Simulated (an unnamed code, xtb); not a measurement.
One start relaxed at several levels (xtb for GFN2-xTB, else the unnamed code in def2-TZVP; the unnamed code runs restricted): C2H8Cl2Si2 (intended: SMILES [SiH3]C([SiH3])C(Cl)Cl), torsions set: Si1-C2-C4-Cl5 = -60 deg, H7-Si1-C2-Si3 = -120 deg, Si1-C2-Si3-H11 = 180 deg.

```xyz
14

Si    -1.2897    -0.0930     1.1036
C      0.3520    -0.2960     0.2138
Si     0.0206    -0.8828    -1.5456
C      1.2032     0.9878     0.2934
Cl     0.3530     2.3687    -0.4534
Cl     1.6693     1.4264     1.9652
H     -1.4506     1.3014     1.5423
H     -1.3250    -0.9822     2.2739
H     -2.3880    -0.4457     0.1919
H      0.8973    -1.1108     0.7352
H      1.2995    -1.0455    -2.2529
H     -0.6822    -2.1741    -1.5214
H     -0.7978     0.1088    -2.2585
H      2.1381     0.8372    -0.2876
```
Charge 0, spin multiplicity 1.

Bonds are judged by distance (1.2 times the sum of covalent radii, 1.32 for bridging hydrogen, 1.5 where pieces are held stiffly; atoms across a flat four-ring of two O, N, S or halogen bridges, and doubly bridged s-block atoms, are not joined).

```
level     first stationary point  lowering from it (kcal/mol)  final structure  point group  C–C bonds (Å)  C–Cl bonds (Å)  C–Si bonds (Å)  lowest mode (cm⁻¹)  rough cost (core-s, shared machine)
--------  ----------------------  ---------------------------  ---------------  -----------  -------------  --------------  --------------  ------------------  -----------------------------------
GFN2-xTB                 minimum                          0.0       same bonds           C1          1.499  1.776 to 1.788  1.913 to 1.917                  49                                    -
PBE                      minimum                          0.0       same bonds           C1          1.516  1.803 to 1.811  1.909 to 1.910                  52                                  800
PBE0                     minimum                          0.0       same bonds           C1              ?               ?               ?                  56                                 2000
```

Problem. Estimate the withheld PBE0 entries.

Solution. 
- PBE0, C–C bonds (Å): 1.510
- PBE0, C–Cl bonds (Å): 1.782 to 1.788
- PBE0, C–Si bonds (Å): 1.896 to 1.897
